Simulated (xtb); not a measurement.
C₂H₅Se (SMILES [CH2][Se]C), doublet, at a GFN2-xTB geometry, atoms displaced at random by about 0.06 Å a coordinate; GFN2-xTB (xtb).

A correct input:

The xtb input:
```
$ xtb mol.xyz --gfn 2 --chrg 0 --uhf 1 --ohess --json

# file mol.xyz
8

C      1.53725858     0.07826249    -0.52136595
Se    -0.06391864    -0.16832105     0.46776568
C     -1.32146735     0.60971870    -0.76269894
H      2.39387208    -0.10688611    -0.13439114
H      1.54343441     1.14478817    -1.26666223
H     -1.10287396     1.62900074    -0.90321731
H     -1.24961237     0.06924966    -1.78528924
H     -2.38220999     0.35190958    -0.56868318
```

It converges to -9.91737 Eh.

Edit:
```diff
-$ xtb mol.xyz --gfn 2 --chrg 0 --uhf 1 --ohess --json
+$ xtb mol.xyz --gfn 3 --chrg 0 --uhf 1 --ohess --json
```

Q: What does the program do after this edit?

A: --gfn 3 names no method. The program accepts it and gives the same energy as the correct input, -9.91737 Eh, so here the slip does no harm.

Edit:
```diff
-$ xtb mol.xyz --gfn 2 --chrg 0 --uhf 1 --ohess --json
+$ xtb mol.xyz --gfn 2 --chrg 0 --uhf 1 --ohess --optimise --json
```

Q: Predict the outcome of the edited job.

A: An option is misspelt. The program ignores the option; the run is otherwise unchanged.

Edit:
```diff
-$ xtb mol.xyz --gfn 2 --chrg 0 --uhf 1 --ohess --json
+$ xtb mol.xyz --gfn 2 --chrg 0 --uhf 1 --ohess --alpb metthanol --json
```

Q: What does the program do after this edit?

A: The solvent name is misspelt. The program stops before any SCF cycle: `-1- solv_model_loadInternalParam: solvent: 'metthanol' is not parametrized`.
